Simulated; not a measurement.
Effect of the nuclear size on neutral radium, [Rn] 7s2. Calculated with a radial shooting solver on a logarithmic mesh with Libxc functionals: Dirac Kohn-Sham, BLYP, spin-unpolarised, spherical densities, finite nucleus; Fermi nuclear charge, rms radius 5.7211 fm. The rms radius is varied about that value; shifts are against it.

rms radius (fm)  total energy shift (eV)  density at nucleus (e/bohr^3)  1s1/2 shift (meV)  2s1/2 shift (meV)  5p1/2 shift (meV)  6s1/2 shift (meV)  6p1/2 shift (meV)  7s1/2 shift (meV)  7p1/2 (empty) shift (meV)
4.7886                             -74.4                      4.858e+06             -29200              -4710              0.715              -10.4               1.66             -0.539                      0.491
5.2176                             -41.0                       4.65e+06             -16100              -2590              0.390              -5.72              0.912             -0.297                      0.270
5.7211                                 0                      4.436e+06              0.000              0.000              0.000              0.000              0.000              0.000                      0.000
6.2017                              40.8                      4.257e+06              16000               2580             -0.380               5.70             -0.907              0.295                     -0.269
6.6708                              82.2                        4.1e+06              32200               5200             -0.755               11.5              -1.82              0.595                     -0.542

Slopes of the eigenvalues against <r^2> in GHz/fm^2, as finite differences over the two radii next to the reference (eigenvalue slopes, not the field-shift constants of lines): 1s1/2 690000, 2s1/2 111000, 5p1/2 -16.6, 6s1/2 246, 6p1/2 -39.1, 7s1/2 12.7, 7p1/2 (empty) -11.6.

Run times: 5 timed runs behind this took 0.15 to 0.17 s of wall time each (median 0.16 s), on one thread (processor not recorded).
